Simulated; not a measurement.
CH6BIOSi, SMILES `CB(O)[SiH2]I`. The species carries charge 0 and has multiplicity 1. I takes the def2 core potential. The structure was optimised at the PBE0-D4/def2-TZVP level. It is one conformer, not always the lowest.

```xyz
11

C    -1.112    0.009    1.228
B    -0.144   -0.564    0.147
O    -0.220   -1.881   -0.163
Si    1.179    0.645   -0.828
I    -0.151    1.873   -2.497
H    -1.833   -0.731    1.583
H    -1.656    0.878    0.844
H    -0.540    0.377    2.088
H     0.402   -2.175   -0.833
H     2.225   -0.095   -1.590
H     1.849    1.664    0.021
```

Question: What is the dipole moment at PBE/def2-TZVPP? (Estimate.)

Answer: Computed: 1.62 D, with components (0.79, -1.20, 0.75) D in this frame, pointing from negative to positive charge.

Question: And with r2SCAN, B3LYP, ωB97M-V? (Best estimate.)

Answer: The calculation gave: r2SCAN 1.68 D, B3LYP 1.69 D, ωB97M-V 1.79 D.

Question: Give the Mulliken charges with PBE, ωB97M-V, r2SCAN in def2-TZVPP. (An estimate is asked.)

Answer: Computed: 
```
atom    PBE  ωB97M-V  r2SCAN
  C1  -0.34    -0.35   -0.26
  B2   0.22     0.19    0.25
  O3  -0.21    -0.23   -0.28
 Si4   0.06     0.03    0.17
  I5  -0.15    -0.16   -0.18
  H6   0.11     0.12    0.07
  H7   0.11     0.12    0.08
  H8   0.11     0.12    0.07
  H9   0.21     0.19    0.22
 H10  -0.06    -0.02   -0.08
 H11  -0.05    -0.01   -0.07
```

B3LYP here is the variant with VWN-RPA as its local correlation; programs differ in this.

Wall times of runs on this molecule (11 atoms): PBE0-D4/def2-TZVPP single point, 1.9 s; wB97M-V/def2-TZVPP single point, 6.5 s; PBE0-D4/def2-TZVP relaxation, 38 s. They ran on 4 threads of Intel Xeon Platinum 8559C. The hosts were shared, so the times are rough. The program was a development build.
